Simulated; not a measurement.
Reactions of ClH₄NSn (`[NH2][SnH2][Cl]`).

Gas-phase electronic energies from the program, PBE0-D4/def2-TZVP geometries. CCSD(T)/CBS adds triple-zeta CCSD(T) − MP2 to the extrapolated MP2 energy (def2 sets, frozen cores). This one scheme is used for every species. No spin–orbit coupling; open shells (•) take unrestricted orbitals. def2 core potentials past Kr. For Ge, I, In, Sn outer-core shells are correlated without core-valence functions, which leaves a few kJ/mol of doubt a bond. Scalar relativity is left out up to krypton. One conformer a species, not always the lowest. Close contacts that the SMILES don't draw, and that count in the energies: H···B 1.43 Å in `IB1BC1`.

**Question.** Order these by ΔE at CCSD(T)/CBS, lowest first. (Estimate.)
A. `[NH2][SnH2][Cl]` + `[SH][InH][SH]` → `[NH2][SnH3]` + `[SH][In]([SH])[Cl]`
B. `[NH2][SnH2][Cl]` + `IB1BC1` → `[Cl][SnH2][I]` + `NB1BC1`
C. `[NH2][SnH2][Cl]` + `F[C](F)F`• → `[NH2][SnH][Cl]`• + `FC(F)F`
D. `[NH2][SnH2][Cl]` + `[SiH3]`• → `[NH2][SnH][Cl]`• + SiH₄
E. `[NH2][SnH2][Cl]` + `O[SiH2][GeH2][F]` → `O[SiH2][SnH2][Cl]` + `[NH2][GeH2][F]`
F. `[NH2][SnH2][Cl]` + `[CH3][Ge]([OH])([F])[Cl]` → `[Cl][SnH2][Cl]` + `[CH3][Ge]([NH2])([OH])[F]`
G. `[NH2][SnH2][Cl]` + `O[Si](S)(S)Cl` → `[NH2][SnH2][OH]` + `S[Si](S)(Cl)Cl`
H. `[NH2][SnH2][Cl]` + `N#C[Si](Cl)(Cl)Cl` → `[Cl][SnH2][Si](Cl)(Cl)Cl` + `N#CN`

**Answer.** C (-149.7 kJ/mol), B (-141.2 kJ/mol), D (-77.7 kJ/mol), E (-39.8 kJ/mol), F (-23.6 kJ/mol), A (-6.1 kJ/mol), H (+53.6 kJ/mol), G (+94.9 kJ/mol).

Largest T1 diagnostic: 0.017, for `[NH2][SnH][Cl]`•.

Wall-clock times of runs on species here (4 to 11 atoms): PBE0-D4/def2-TZVP relaxation (24 runs), 2 to 56 s each on 2 to 4 threads, plus one NVIDIA H100 GPU for 3 of the runs; PBE0-D4/def2-TZVP vibrational analysis (18 runs), 9 s to 4 min each on 2 to 4 threads, plus one NVIDIA H100 GPU for one of the runs. They ran on various AMD EPYC, Arm Neoverse and Intel Xeon processors (where recorded). Some hosts and some GPUs were shared, and the program was a development build.
